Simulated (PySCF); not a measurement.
¹⁹F chemical shifts

[PySCF 2.14.0 with density-fitted response routines: PBE0/pcSseg-1 with gauge-including orbitals; GFN2-xTB geometry; in vacuum; a single conformation; non-relativistic Hamiltonian; rapidly exchanging positions averaged]

Shieldings were converted by a linear fit to measured shifts: ¹⁹F (scatter 6.0 ppm rms, 7.0 ppm with the 5 outliers that the fit left out vs CFCl3, solution or neat liquid, with a term for F on sp3 carbon). Occasional misses reach two or three times the rms, and more in compound classes unlike the fitted ones.

Task: Give the ¹⁹F shifts of `O=S1(=O)[C@H](F)C[C@@H]1F`.

Result: 
```tsv
compound	environment	δ (ppm)
O=S1(=O)[C@H](F)C[C@@H]1F	fluorine on an sp3 carbon (×2)	-151.7
```

Task: Match the shifts -39.5, -58.9, -70.1, -146.8 ppm to `CCc1ncnc(C(F)(F)F)n1`, `CO[C@@H]1C[C@@H]2O[C@]2(F)C1`, `N#C/C=C(\C#N)OC(F)(F)F`, `FC(F)(F)SC1=CC1`.

Result: -39.5: FC(F)(F)SC1=CC1 (fluorine of an SCF3 group); -58.9: N#C/C=C(\C#N)OC(F)(F)F (fluorine of an OCF3 group); -70.1: CCc1ncnc(C(F)(F)F)n1 (fluorine of a CF3 group); -146.8: CO[C@@H]1C[C@@H]2O[C@]2(F)C1 (fluorine on an sp3 carbon).

Run times: 5 timed runs behind this (PBE0/pcSseg-1 NMR shielding; inputs of 11 to 18 atoms) needed 19 to 45 s of wall time each (median 39 s), on one thread of Arm Neoverse V2 or Intel Xeon Platinum 8488C (where recorded). Some hosts were shared, so the times are rough.
